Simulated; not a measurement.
Exchange energies: the exact (Fock) value of the Kohn-Sham orbitals and density-functional approximations, as 100 (|E| - |E exact|)/|E exact|, negative where the magnitude is too small. Species: He [He]; Rn [Rn]; F2+ [He] 2s2 2p3. All-electron calculation, non-relativistic Kohn-Sham, PBE, spin-polarised, spherical densities, point nucleus. Program: a radial shooting solver on a logarithmic mesh with Libxc functionals. Every spin shell is full or empty, so the densities are truly spherical. Functionals are evaluated on that one density, not self-consistently.

| functional | He | Rn | F2+ |
|---|---|---|---|
| exact (hartree) | -1.01337 | -387.363 | -9.18532 |
| LDA | -13.63 | -3.72 | -10.26 |
| B88 | +0.31 | +0.02 | -0.18 |
| PBEsol | -5.35 | -1.79 | -4.40 |
| revPBE | +0.66 | -0.30 | -0.06 |
| PW86 | +1.12 | -0.45 | +0.49 |
| WC | -2.95 | -0.64 | -2.34 |
| G96 | +0.59 | +0.43 | -0.10 |
| revTPSS | +0.58 | -0.93 | -0.17 |
| r2SCAN | +0.68 | -0.22 | -0.10 |
| MVS | +0.74 | +0.04 | -0.30 |

Timing: 3 timed runs behind this needed 0.13 to 0.44 s of wall time each, on one thread (processor not recorded).
